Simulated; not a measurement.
Values are calculated unless marked as measured or tabulated.
All-electron atom: a nucleus of charge 86.3 with 86 electrons in [Rn]. Code: a radial shooting solver on a logarithmic mesh with Libxc functionals. Model: Dirac Kohn-Sham, PBE, spin-unpolarised, spherical densities, finite nucleus; Fermi nuclear charge, rms radius 5.6915 fm.

Normalised radial functions P(r) = r R(r) (large component), r in bohr:

```
   r/bohr * 5p1/2, o 6s1/2 (the largest magnitude, 1.33, reaches the edge; | marks zero, & curves that meet)
0.0005796                             *o
0.0006747                             *o
0.0007855                             *o
0.0009144                             *o
 0.001065                             *o
 0.001239                             *o
 0.001443                             *o
  0.00168                             |&
 0.001955                             |&
 0.002276                             |*o
  0.00265                             |*o
 0.003085                             |*o
 0.003591                             |*o
 0.004181                             | &
 0.004867                             | &
 0.005666                             | &
 0.006544                             | o*
 0.007618                             | o*
 0.008869                             | o*
  0.01032                             | o *
  0.01202                             |o   *
  0.01399                             |o   *
  0.01629                             o     *
  0.01896                             o      *
  0.02208                            o|      *
   0.0257                           o |       *
  0.02992                          o  |      *
  0.03483                          o  |      *
  0.04055                          o  |     *
  0.04721                          o  |   *
  0.05496                           o |*
  0.06398                           *o|
  0.07448                        *    |o
  0.08671                     *       | o
   0.1009                   *         |   o
   0.1175                   *         |   o
   0.1368                     *       |   o
   0.1593                          *  | o
   0.1854                            o|  *
   0.2158                         o   |        *
   0.2513                       o     |             *
   0.2925                       o     |              *
   0.3405                         o   |          *
   0.3964                             o   *
   0.4615                      *      |   o
   0.5373            *                |       o
   0.6255     *                       |        o
   0.7282  *                          |      o
    0.841   *                         |  o
    0.979        *                o   |
     1.14              *    o         |
    1.327              o     *        |
    1.545           o            *    |
    1.798            o              * |
    2.093              o             *|
    2.437                  o          *
    2.837                     o       *
    3.303                        o    *
    3.845                          o  *
    4.476                            o*
    5.211                             &
    6.067                             &
    7.062                             &
    8.222                             &
```

5p1/2: eigenvalue -158.27 eV, 3 radial nodes at r = 0.0583, 0.173, 0.419 bohr, <r> = 0.805 bohr, 90 % of the charge inside 1.15 bohr. 6s1/2: eigenvalue -25.025 eV, 5 radial nodes at r = 0.0172, 0.0699, 0.180, 0.401, 0.899 bohr, <r> = 1.84 bohr, 90 % of the charge inside 2.65 bohr.

Run time: the run behind this took 0.17 s of wall time on one thread (processor not recorded).
